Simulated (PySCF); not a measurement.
# Computed properties of C2H5ClO2Si, SMILES C(Cl)([SiH](O)O)=C

C2H5ClO2Si, SMILES C=C(Cl)[SiH](O)O. Coordinates come from a PBE0-D3(BJ)/def2-SVP optimisation. This is a generated structure with no PubChem entry under its InChIKey; it may be hypothetical. The values are those of a single conformer. All values are computed for the isolated molecule unless a solvent is named; none is compared with measurement here.

**Structure.** All 27 harmonic modes at PBE0-D3(BJ)/def2-SVP (PySCF) are real, so it is a minimum. With heavy atoms numbered as in [CH2:1]=[C:2]([Cl:3])[SiH:4]([OH:5])[OH:6], the shortest bond between them is C1–C2 at 1.333 Å and the longest C2–Si4 at 1.869 Å.

**Vibrations.** The strongest infrared lines (harmonic, unscaled, degenerate partners summed) lie at 925 cm⁻¹ (254 km/mol, H 50 %, Si 29 %, O 18 %), 775 cm⁻¹ (180 km/mol, H 73 %, O 20 %), 750 cm⁻¹ (171 km/mol, H 91 %). The softest mode is at 53 cm⁻¹ and the zero-point energy is 44.2 kcal/mol.

**Electronic structure.** r2SCAN/def2-TZVP (PySCF) places the frontier levels at -6.67 and -1.55 eV, a gap of 5.12 eV, and gives a dipole moment of 1.15 D and a mean polarisability of 66.6 bohr³. PBE/def2-TZVP (PySCF) at the same geometry gives -6.43 and -1.73 eV, so its gap is 0.42 eV narrower. An orbital gap is neither the optical nor the fundamental gap.

**Excitations.** TDA-M06-2X/def2-SVPD (PySCF) has S1 at 6.40 eV (194 nm, f = 0.004, weak); the most intense of the 10 singlets computed lies at 6.82 eV (f = 0.25). T1 (TDA) is at 4.30 eV, 2.10 eV under S1. TDA-PBE/def2-SVPD (PySCF) puts S1 at 5.41 eV. No vertical singlet excitation falls in the visible range (under 3.1 eV).

**NMR.** GIAO shifts at HF/pcSseg-1 (PySCF) (non-relativistic, atoms alike by connectivity averaged): ¹³C from 143.3 to 148.7 ppm against TMS; ¹H from 2.4 to 6.9 ppm against TMS; ²⁹Si at -40.0 ppm against TMS. Without spin–orbit terms, shifts of atoms bonded to Cl or Br come out too high.

**Solvation.** SMD-ωB97X/6-31G* (PySCF) gives -7.3 kcal/mol in water, -9.5 kcal/mol in ethanol, -7.0 kcal/mol in acetonitrile (1 M in both phases, gas-phase geometry); of these solvents ethanol holds the molecule best.
